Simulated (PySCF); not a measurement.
## Adding and removing an electron: LiAt

PBE; basis Li cc-pVDZ, At cc-pVDZ-PP with ECP60; scalar-relativistic core potentials; PySCF 2.14. Neutral (UKS): singlet (closed shell), Re = 2.510 Å, ωe = 456 cm⁻¹, De = 3.39 eV, HOMO -4.96 eV, LUMO -2.07 eV.

LiAt⁺ (UKS): doublet (π ↑), Re = 2.839 Å, ωe = 281 cm⁻¹. The energies at the minima are -270.06581 hartree for LiAt and -269.76596 for LiAt⁺.

(1) Work out the adiabatic ionisation energy, without and with harmonic zero-point energies (1 hartree = 27.2114 eV, 1 eV = 8065.5 cm⁻¹), and the change of the bond length.

These are scalar-relativistic numbers at best; spin–orbit coupling would shift them, the dissociation energy most. Counting both spins, an empty level lies below a filled one in some of these solutions, because spin and occupation are held. States were picked by a PBE0 search and need not be the measured ground states.

Results:

(1) At PBE: 0.29985 hartree = 8.159 eV between the minima; the zero-point term (281.0 − 456.0)/2 cm⁻¹ = -0.011 eV makes it 8.148 eV. Re changes by +32.9 pm against the neutral. Minus the HOMO energy is 4.96 eV, -3.20 eV from the value between the minima; self-interaction puts the Kohn–Sham level too high, less so with exact exchange. The electron leaves a π orbital; in so polar a molecule the change of length follows mostly from the change of the ionic charges.
